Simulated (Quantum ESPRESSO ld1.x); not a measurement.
Species: Pa IV. Configuration: [Rn] 7p2 (not the ground configuration).

Calculated with ld1.x of Quantum ESPRESSO 7.5: Dirac Kohn-Sham, revPBE, spin-unpolarised, spherical densities, point nucleus; open shells are shared between the two j in proportion to 2j + 1.

Energy parts (hartree):
total: -27300.28
kinetic: 33310.08
electron-nucleus: -70220.44
Hartree: 10078.25
exchange-correlation: -468.18

Orbitals (lengths in bohr, moments of r in powers of bohr; <r^-3> diverges for s and p1/2; r(90%) holds 90 % of the orbital's charge):
orbital	occ.	eigenvalue (hartree)	r(90%)	<r^-3>	<r^4>	<1/r>	small-component weight
1s1/2	2	-4146.60	0.0256	-	2.070e-07	120.7	1.24e-01
2s1/2	2	-772.333	0.0908	-	0.00002827	30.41	2.93e-02
2p1/2	2	-744.277	0.0788	-	0.00001625	30.29	2.94e-02
2p3/2	4	-610.977	0.0922	33950	0.00003018	22.50	2.49e-02
3s1/2	2	-195.291	0.221	-	0.001007	11.07	1.00e-02
3p1/2	2	-182.597	0.213	-	0.0008570	10.96	9.97e-03
3p3/2	4	-151.972	0.238	8380	0.001346	8.902	8.66e-03
3d3/2	4	-131.892	0.213	1489	0.0008548	8.805	8.55e-03
3d5/2	6	-125.647	0.220	1153	0.0009732	8.386	8.23e-03
4s1/2	2	-50.4655	0.466	-	0.02058	4.740	3.62e-03
4p1/2	2	-44.7758	0.470	-	0.02106	4.624	3.51e-03
4p3/2	4	-36.8358	0.521	2196	0.03181	3.917	3.01e-03
4d3/2	4	-27.7797	0.530	364.9	0.03369	3.735	2.80e-03
4d5/2	6	-26.3159	0.546	275.1	0.03778	3.588	2.68e-03
4f5/2	6	-14.4299	0.559	67.28	0.04139	3.316	2.34e-03
4f7/2	8	-14.0524	0.566	63.06	0.04378	3.261	2.29e-03
5s1/2	2	-12.2201	0.962	-	0.3782	2.093	1.15e-03
5p1/2	2	-10.0337	1.01	-	0.4575	1.980	1.05e-03
5p3/2	4	-8.17761	1.12	512.3	0.6928	1.722	8.87e-04
5d3/2	4	-4.97592	1.28	70.29	1.178	1.504	7.03e-04
5d5/2	6	-4.69849	1.32	52.42	1.330	1.450	6.67e-04
6s1/2	2	-2.93390	2.05	-	7.860	0.9140	3.02e-04
6p1/2	2	-2.26651	2.27	-	11.65	0.8247	2.52e-04
6p3/2	4	-1.90925	2.52	97.86	17.85	0.7273	2.07e-04
7p1/2	0.666667	-0.77634	4.93	-	262.1	0.3593	5.93e-05
7p3/2	1.33333	-0.70358	5.33	20.63	359.9	0.3287	5.18e-05

The highest occupied level is 7p3/2 at -19.145 eV. The density falls to 0.001 e/bohr^3 at r = 5.03 bohr. Summed over all electrons, <r^2> = 74.95 bohr^2, which gives a Langevin (diamagnetic) susceptibility term of -59.4 x 10^-6 cm^3/mol.

Cost: the run behind this took 0.79 s on one thread (processor not recorded).
